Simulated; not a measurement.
CH₃AlBF (`F[B]1[CH2][AlH]1`). The species carries charge 0 and has multiplicity 1.

```xyz
7

F    -2.218    0.365    0.891
B    -1.035   -0.055    0.469
C     0.261    0.642    0.336
Al    0.041   -1.082   -0.836
H     1.229    0.110    0.229
H     0.481    1.675    0.608
H     1.242   -1.656   -1.697
```

(1) What are the harmonic wavenumbers in cm⁻¹ at PBE0-D4/def2-TZVP (finite differences of forces, unscaled)? (Best estimate.)

(2) Is this a minimum?

(3) Give the ideal-gas thermochemistry at 298.15 K and 1 bar (rigid rotor, harmonic oscillator; point group C1, symmetry number 1).

Answers

(1) Computed: 162, 282, 370, 425, 469, 482, 629, 744, 848, 1045, 1447, 1514, 1919, 2950, 3136.

(2) Yes, all 15 modes are real.

(3) Zero-point energy 98.2 kJ/mol; H(298) − E = 114.8 kJ/mol; entropy 301.8 J/(mol·K), of which translation 162.2, rotation 104.6, vibration 35.1; G(298) − E = 24.8 kJ/mol.

Wall times of runs on this molecule (7 atoms): PBE0-D4/def2-TZVP relaxation, 24 s; PBE0-D4/def2-TZVP vibrational analysis, 57 s. They ran on 2 threads of Arm Neoverse V2. The hosts were shared, and the program was a development build.
